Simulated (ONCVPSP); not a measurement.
**Configuration tests for nobelium (ONCV)**

| Item | Value |
| --- | --- |
| Element | No |
| Generator | ONCVPSP 4.0.1 |
| Type | optimised norm-conserving Vanderbilt (ONCV) |
| Functional | PBEsol |
| Relativity | scalar-relativistic |
| Frozen core | [Rn] 5f13 |
| Valence charge | 3 |
| Reference configuration | 6d1 7s2 |
| Partial waves | 7s: rc 3.20 bohr, ncon 5, nbas 8, qcut 1.6 1/bohr, 2 projectors, debl 1.5 Ha; p scattering state at 0.02 Ha: rc 3.65 bohr, ncon 4, nbas 8, qcut 2.4 1/bohr, 2 projectors, debl 0.3 Ha; 6d: rc 3.65 bohr, ncon 4, nbas 9, qcut 5.1 1/bohr, 3 projectors, debl 1.3 Ha; f scattering state at 0.09 Ha: rc 2.90 bohr, ncon 4, nbas 7, qcut 4.3 1/bohr, 2 projectors, debl 0.7 Ha |
| Local potential | polynomial inside 2.15 bohr (lpopt 4, dvloc0 1 Ha) |
| Core correction | Teter function fitted to the true core (icmod 2), fcfact 0.3 |

In the p channel the program set the typed energies aside and used 0.050, 0.350 Ha.

Energies are relative to the spin-unpolarised reference configuration 6d1 7s2; without spin polarisation the order of configurations can differ from experiment. Not all tests gave a result: 1 of 4 tests not solved or not reliable.

```
valence configuration  charge  ΔE all-electron (eV)  error AE − PS (meV)
              6d1 7s1      +1                 7.888                  -14
            6d1 7s1.5    +0.5                 3.227                 -3.3
              6d2 7s0      +1                11.311                 -7.4
```

Levels in the configuration 6d2 7s0:

```
level  all-electron (eV)  pseudo (eV)
   6d             -6.843       -6.843
```

Note: ghosts flagged at negative energy: f at -1.60 eV; GHOST(+) flagged for p at 28.0 eV, s at 50.2 eV, d at 319.5 eV. A true bound ghost makes a file unfit for plane-wave use.

Cost: the ONCVPSP run behind this took 7.5 s of wall time on one thread (processor not recorded).
